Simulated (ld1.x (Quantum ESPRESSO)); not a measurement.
# Pseudopotential generation for I (Z = 53): TM, PBE, scalar-relativistic.

Input for ld1.x (Quantum ESPRESSO) 7.5:

```
&input
   title='I', zed=53., rel=1, dft='PBE', iswitch=3,
   config='[Kr] 4d10 5s2 5p4 5d-2',
   nld=3, rlderiv=2.15, eminld=-4.0, emaxld=5.0, deld=0.02
 /
 &inputp
   pseudotype=2, tm=.true., lloc=1,
   nlcc=.false.,
   file_pseudopw='I.UPF', file_wfcaegen='ae.wfc', file_wfcncgen='nc.wfc', file_beta='beta', file_chi='chi'
 /
3
5S  1  0   2.00   0.00  1.40  1.40  0.0
5D  3  2  -2.00   0.30  1.80  1.80  0.0
5P  2  1   4.00   0.00  1.95  1.95  0.0
 &test
   configts(1)='5s2 5p4'
 /
```

Command:

```bash
ld1.x < I.in > I.out
```

The program printed (shortened: banner, matrices, multipoles, cross overlaps and the repeated all-electron block are left out):

```
Program LD1 v.7.5
     --------------------------- All-electron run ----------------------------

     I
     scalar relativistic calculation

     atomic number is 53.00
     dft =PBE   lsd =0 sic =0 latt =0  beta=0.20 tr2=1.0E-14
     Exchange-correlation= PBE
                           (   1   4   3   4   0   0   0)
     mesh =1247 r(mesh) =  99.95380 a.u. xmin = -7.00 dx = 0.01250
     1 Ry =  13.60569312 eV, c = 137.03599908

     n l     nl                  e(Ry)          e(Ha)          e(eV)
     1 0     1S 1( 2.00)     -2425.0703     -1212.5351    -32994.7618
     2 0     2S 1( 2.00)      -375.2779      -187.6390     -5105.9163
     2 1     2P 1( 6.00)      -336.8888      -168.4444     -4583.6050
     3 0     3S 1( 2.00)       -76.3066       -38.1533     -1038.2042
     3 1     3P 1( 6.00)       -63.8679       -31.9339      -868.9669
     4 0     4S 1( 2.00)       -13.9766        -6.9883      -190.1618
     4 1     4P 1( 6.00)       -10.0789        -5.0395      -137.1309
     3 2     3D 1(10.00)       -45.2447       -22.6223      -615.5849
     4 2     4D 1(10.00)        -4.3963        -2.1981       -59.8144
     5 0     5S 1( 2.00)        -1.9293        -0.9647       -26.2498
     5 1     5P 1( 4.00)        -1.1281        -0.5641       -15.3488

     final scf error:  4.3E-15 reached in  20 iterations

     Etot =  -14231.982320 Ry,   -7115.991160 Ha, -193635.983973 eV

     Ekin =   14939.122645 Ry,    7469.561323 Ha,  203257.118239 eV
     Encl =  -34400.976195 Ry,  -17200.488098 Ha, -468049.125243 eV
     Eh   =    5591.310074 Ry,    2795.655037 Ha,   76073.649018 eV
     Exc  =    -361.438844 Ry,    -180.719422 Ha,   -4917.625987 eV

     normalization and overlap integrals

     s(1S/1S) =  1.000000  <r> =   0.0272  <r2> =    0.0010  r(max) =   0.0175
     s(2S/2S) =  1.000000  <r> =   0.1172  <r2> =    0.0162  r(max) =   0.0995
     s(2P/2P) =  1.000000  <r> =   0.1025  <r2> =    0.0128  r(max) =   0.0794
     s(3S/3S) =  1.000000  <r> =   0.3141  <r2> =    0.1127  r(max) =   0.2843
     s(3P/3P) =  1.000000  <r> =   0.3121  <r2> =    0.1130  r(max) =   0.2807
     s(4S/4S) =  1.000000  <r> =   0.7399  <r2> =    0.6184  r(max) =   0.6820
     s(4P/4P) =  1.000000  <r> =   0.7919  <r2> =    0.7144  r(max) =   0.7169
     s(3D/3D) =  1.000000  <r> =   0.2886  <r2> =    0.0986  r(max) =   0.2327
     s(4D/4D) =  1.000000  <r> =   0.9202  <r2> =    0.9913  r(max) =   0.7825
     s(5S/5S) =  1.000000  <r> =   1.9215  <r2> =    4.1662  r(max) =   1.6984
     s(5P/5P) =  1.000000  <r> =   2.3237  <r2> =    6.1533  r(max) =   1.9733

     ------------------------ End of All-electron run ------------------------

     --------------------- Generating NC pseudopotential ---------------------

      Generating local pot.: lloc=1, matching radius rcloc =   1.9500

      Wfc   5S  rcut= 1.391  Using Troullier-Martins method

      Wfc   5D  rcut= 1.786  Using Troullier-Martins method

     ------------------- End of pseudopotential generation -------------------

     Computing logarithmic derivative in   2.14037
     Computing logarithmic derivative in   2.14037
     Computing the partial wave expansion
     R is outside the sphere for l=    0 j= 0.00
       no projector for channel:   1
     R is outside the sphere for l=    2 j= 0.00

     ---------------------- Testing the pseudopotential ----------------------

     I
     scalar relativistic calculation

     atomic number is 53.00   valence charge is  7.00
     dft =PBE   lsd =0 sic =0 latt =0  beta=0.20 tr2=1.0E-14
     mesh =1247 r(mesh) =  99.95380 xmin = -7.00 dx = 0.01250

     n l     nl             e AE (Ry)        e PS (Ry)    De AE-PS (Ry)
     1 0     5S   1( 2.00)       -1.92933       -1.92932       -0.00001
     2 1     5P   1( 4.00)       -1.12812       -1.12812        0.00000

     eps = 9.6E-15  iter =  9

     Etot =  -14231.982320 Ry,   -7115.991160 Ha, -193635.983973 eV
     Etotps =   -22.039532 Ry,     -11.019766 Ha,    -299.863112 eV

     Ekin =       5.956205 Ry,       2.978102 Ha,      81.038294 eV
     Encl =     -38.449293 Ry,     -19.224646 Ha,    -523.129278 eV
     Ehrt =      14.771253 Ry,       7.385627 Ha,     200.973141 eV
     Ecxc =      -3.775682 Ry,      -1.887841 Ha,     -51.370765 eV
     Epseu=      -0.542016 Ry,      -0.271008 Ha,      -7.374503 eV

     ---------------------- End of pseudopotential test ----------------------
```

Note: ghost state, extra bound levels that the all-electron valence spectrum of the same l lacks: d at -148.7 eV. A true bound ghost makes a file unfit for plane-wave use.

Generation and configuration tests took about 1 s on one core of a shared server CPU.

Transferability test of the new file with ld1.x, input:

```
&input
   title='I', zed=53., rel=1, dft='PBE', iswitch=2,
   config='[Kr] 4d10 5s2 5p4 5d-2'
 /
 &test
   file_pseudo='I.UPF', nconf=8,
   configts(1)='5s2 5p4',
   configts(2)='5s2 5p5',
   configts(3)='5s2 5p3',
   configts(4)='5s2 5p2',
   configts(5)='5s1 5p6',
   configts(6)='5s2 5p5.3',
   configts(7)='5s2 5p1',
   configts(8)='5s1 5p5'
 /
```

```bash
ld1.x < I.test.in > I.test.out
```

Pseudopotential blocks of its output, shortened (energy terms left out):

```
     ---------------------- Testing the pseudopotential ----------------------

     n l     nl             e AE (Ry)        e PS (Ry)    De AE-PS (Ry)
     1 0     5S   1( 2.00)       -1.92933       -1.92932       -0.00001
     2 1     5P   1( 4.00)       -1.12812       -1.12812        0.00000

     eps = 6.8E-15  iter = 10

     Etot =  -14231.982320 Ry,   -7115.991160 Ha, -193635.983973 eV
     Etotps =   -22.039532 Ry,     -11.019766 Ha,    -299.863111 eV

     ---------------------- End of pseudopotential test ----------------------

          ---------------------- Testing the pseudopotential ----------------------

     n l     nl             e AE (Ry)        e PS (Ry)    De AE-PS (Ry)
     1 0     5S   1( 2.00)       -1.27940       -1.27951        0.00011
     2 1     5P   1( 5.00)       -0.52079       -0.52081        0.00002

     eps = 9.4E-15  iter = 14

     Etot =  -14232.800439 Ry,   -7116.400219 Ha, -193647.115053 eV
     Etotps =   -22.857876 Ry,     -11.428938 Ha,    -310.997243 eV
     dEtot_ae =      -0.818119 Ry
     dEtot_ps =      -0.818344 Ry,   Delta E=       0.000224 Ry

     ---------------------- End of pseudopotential test ----------------------

          ---------------------- Testing the pseudopotential ----------------------

     n l     nl             e AE (Ry)        e PS (Ry)    De AE-PS (Ry)
     1 0     5S   1( 2.00)       -2.64620       -2.64627        0.00007
     2 1     5P   1( 3.00)       -1.79929       -1.79938        0.00009

     eps = 2.6E-15  iter =  9

     Etot =  -14230.523651 Ry,   -7115.261826 Ha, -193616.137782 eV
     Etotps =   -20.580420 Ry,     -10.290210 Ha,    -280.010876 eV
     dEtot_ae =       1.458668 Ry
     dEtot_ps =       1.459112 Ry,   Delta E=      -0.000444 Ry

     ---------------------- End of pseudopotential test ----------------------

          ---------------------- Testing the pseudopotential ----------------------

     n l     nl             e AE (Ry)        e PS (Ry)    De AE-PS (Ry)
     1 0     5S   1( 2.00)       -3.41498       -3.41495       -0.00003
     2 1     5P   1( 2.00)       -2.52054       -2.52026       -0.00028

     eps = 4.2E-16  iter = 11

     Etot =  -14228.368071 Ry,   -7114.184035 Ha, -193586.809613 eV
     Etotps =   -18.424244 Ry,      -9.212122 Ha,    -250.674610 eV
     dEtot_ae =       3.614249 Ry
     dEtot_ps =       3.615288 Ry,   Delta E=      -0.001039 Ry

     ---------------------- End of pseudopotential test ----------------------

          ---------------------- Testing the pseudopotential ----------------------

     n l     nl             e AE (Ry)        e PS (Ry)    De AE-PS (Ry)
     1 0     5S   1( 1.00)       -1.33222       -1.32984       -0.00238
     2 1     5P   1( 6.00)       -0.55997       -0.55983       -0.00014

     eps = 1.3E-15  iter = 13

     Etot =  -14232.034993 Ry,   -7116.017496 Ha, -193636.700626 eV
     Etotps =   -22.093229 Ry,     -11.046614 Ha,    -300.593691 eV
     dEtot_ae =      -0.052673 Ry
     dEtot_ps =      -0.053697 Ry,   Delta E=       0.001024 Ry

     ---------------------- End of pseudopotential test ----------------------

          ---------------------- Testing the pseudopotential ----------------------

     n l     nl             e AE (Ry)        e PS (Ry)    De AE-PS (Ry)
     1 0     5S   1( 2.00)       -1.10122       -1.10139        0.00017
     2 1     5P   1( 5.30)       -0.35438       -0.35443        0.00005

     eps = 7.1E-15  iter = 14

     Etot =  -14232.931472 Ry,   -7116.465736 Ha, -193648.897846 eV
     Etotps =   -22.988952 Ry,     -11.494476 Ha,    -312.780625 eV
     dEtot_ae =      -0.949152 Ry
     dEtot_ps =      -0.949420 Ry,   Delta E=       0.000268 Ry

     ---------------------- End of pseudopotential test ----------------------

          ---------------------- Testing the pseudopotential ----------------------

     n l     nl             e AE (Ry)        e PS (Ry)    De AE-PS (Ry)
     1 0     5S   1( 2.00)       -4.22587       -4.22386       -0.00200
     2 1     5P   1( 1.00)       -3.28265       -3.27934       -0.00331

     eps = 1.1E-15  iter = 18

     Etot =  -14225.470376 Ry,   -7112.735188 Ha, -193547.384469 eV
     Etotps =   -15.527130 Ry,      -7.763565 Ha,    -211.257368 eV
     dEtot_ae =       6.511944 Ry
     dEtot_ps =       6.512402 Ry,   Delta E=      -0.000458 Ry

     ---------------------- End of pseudopotential test ----------------------

          ---------------------- Testing the pseudopotential ----------------------

     n l     nl             e AE (Ry)        e PS (Ry)    De AE-PS (Ry)
     1 0     5S   1( 1.00)       -1.98438       -1.98177       -0.00261
     2 1     5P   1( 5.00)       -1.17158       -1.17144       -0.00014

     eps = 5.0E-15  iter = 10

     Etot =  -14231.175313 Ry,   -7115.587657 Ha, -193625.004094 eV
     Etotps =   -21.233486 Ry,     -10.616743 Ha,    -288.896298 eV
     dEtot_ae =       0.807006 Ry
     dEtot_ps =       0.806046 Ry,   Delta E=       0.000960 Ry

     ---------------------- End of pseudopotential test ----------------------
```
